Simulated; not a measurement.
Calculated with an electronic-structure code (gas phase, PBE0-D4/def2-TZVP geometries, no zero-point term in ΔE). CBS: MP2 limit from def2 TZ/QZ plus the TZ coupled-cluster correction, frozen cores. This one scheme is used for every species. DFT in def2-TZVPP. Each species was taken in one conformer, which may not be the lowest.

`C=C(C)CC(C)C` + H₂ → `C=CCC(C)C` + CH₄  (hydrogenolysis of a C–C bond)

`C=C(C)CC(C)C`:

```xyz
21

C     1.220    1.600   -1.363
C     1.176    0.859   -0.260
C     2.380    0.139    0.257
C    -0.099    0.705    0.528
C    -1.118   -0.254   -0.099
C    -2.384   -0.296    0.741
C    -0.551   -1.651   -0.299
H     2.129    1.698   -1.947
H     0.348    2.138   -1.720
H     2.181   -0.931    0.375
H     3.241    0.262   -0.401
H     2.650    0.514    1.251
H    -0.576    1.684    0.641
H     0.134    0.354    1.541
H    -1.371    0.150   -1.087
H    -2.815    0.701    0.865
H    -3.142   -0.936    0.283
H    -2.174   -0.694    1.739
H    -1.299   -2.314   -0.742
H     0.317   -1.641   -0.961
H    -0.246   -2.089    0.658
```

H₂:

```xyz
2

H     0.006    0.346    0.140
H    -0.006   -0.346   -0.140
```

`C=CCC(C)C`:

Cartesian coordinates in Å:
```
C -0.527 -1.879 1.681
C -0.742 -1.282 0.517
C -1.043 0.169 0.344
C 0.025 0.956 -0.433
C 0.197 0.444 -1.856
C 1.353 0.976 0.308
H -0.563 -1.325 2.615
H -0.315 -2.940 1.747
H -0.700 -1.883 -0.390
H -1.997 0.273 -0.188
H -1.177 0.628 1.329
H -0.343 1.988 -0.494
H 0.620 -0.565 -1.867
H -0.756 0.415 -2.390
H 0.878 1.087 -2.420
H 1.761 -0.034 0.406
H 1.241 1.385 1.316
H 2.088 1.586 -0.223
```

CH₄:

```xyz
5

C     0.000    0.000    0.000
H     0.717    0.783   -0.244
H    -0.853    0.437    0.519
H     0.475   -0.741    0.642
H    -0.340   -0.479   -0.918
```

```json
{"species": "`C=C(C)CC(C)C`", "r2SCAN energy (Eh)": "-275.08538"}
{"species": "H₂", "r2SCAN energy (Eh)": "-1.17128"}
{"species": "`C=CCC(C)C`", "r2SCAN energy (Eh)": "-235.77819"}
{"species": "CH₄", "r2SCAN energy (Eh)": "-40.50087"}
```

(1) Work out ΔE.

Largest T1 diagnostic among the species: 0.009.

## Answers

(1) ΔE = (-235.77819) + (-40.50087) − (-275.08538) − (-1.17128) = -0.02240 Eh = -14.1 kcal/mol. CCSD(T)/CBS gives -13.5 kcal/mol.

The D4 term adds +2.7 kcal/mol with B3LYP and +1.5 kcal/mol with PBE0; it sums over pairs of atoms, weighted by their polarisabilities, and B3LYP, whose exchange is more repulsive, gets the larger term. In def2-TZVPP, CCSD(T) changes the Hartree–Fock value by +5.8 kcal/mol (the triples alone add +1.1 kcal/mol) and MP2 changes it by +7.0 kcal/mol.

B3LYP here is the variant with VWN-RPA as its local correlation; programs differ in this.

Wall-clock times of runs on species here (2 to 21 atoms): PBE0-D4/def2-TZVP vibrational analysis (2 runs), 0.15 to 1.7 s each on 2 threads; PBE0-D4/def2-TZVPP single point (4 runs), 0.05 to 6 s each on 2 threads, plus one NVIDIA H100 GPU for 2 of the runs; PBE0-D4/def2-TZVP relaxation (4 runs), 0.15 to 35 s each on 2 threads, plus one NVIDIA H100 GPU for 2 of the runs; CCSD(T)/def2-TZVPP single point (4 runs), 0.1 to 30 s each on 2 threads, plus one NVIDIA H100 GPU for 2 of the runs. The processor was AMD EPYC 7R13 (where recorded). Some hosts and some GPUs were shared, and the program was a development build.
